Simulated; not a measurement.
Reactions of `BB[SiH2]C`.

Computed with an electronic-structure code on PBE0-D4/def2-TZVP structures; ΔE is electronic, products minus reactants. CCSD(T)/CBS adds triple-zeta CCSD(T) − MP2 to the extrapolated MP2 energy (def2 sets, frozen cores). This one scheme is used for every species. def2 core potentials past Kr. For Br, Ge, Hf outer-core shells are correlated without core-valence functions, which leaves a few kJ/mol of doubt a bond. Scalar relativity is left out up to krypton. Each species was taken in one conformer, which may not be the lowest. Close contacts that the SMILES don't draw, and that count in the energies: S···B 2.17 Å in `BC=S`; O···B 1.68 Å in `BC(N)=O`; H···Hf 2.70 Å in `C[S][Hf]([F])([F])[F]`.

(1) Order these by ΔE at CCSD(T)/CBS, lowest first. (Estimate.)
A. `BB[SiH2]C` + `C=C[NH][GeH3]` → `C[SiH2][NH][GeH3]` + `BBC=C`
B. `BB[SiH2]C` + `C=S` → `BC=S` + `B[SiH2]C`
C. `BB[SiH2]C` + `NC=O` → `BC(N)=O` + `B[SiH2]C`
D. `BB[SiH2]C` + SiH₄ → `C[SiH2]B[SiH3]` + BH₃
E. `BB[SiH2]C` + HBr → `BBr` + `B[SiH2]C`
F. `BB[SiH2]C` + `[F][Hf]([F])([F])[SH]` → `C[S][Hf]([F])([F])[F]` + `BB[SiH3]`

Largest T1 diagnostic: 0.021, for `BC=S`.

Answers

(1) A (-30.0 kcal/mol), E (-17.9 kcal/mol), B (-3.4 kcal/mol), C (+0.4 kcal/mol), D (+6.9 kcal/mol), F (+13.0 kcal/mol).

Wall-clock times of runs on species here: PBE0-D4/def2-TZVP vibrational analysis (15 runs), 3.5 s to 3.5 min each. They ran on 2 to 4 threads of various AMD EPYC, Arm Neoverse and Intel Xeon processors (where recorded). Some shared hosts; development build.
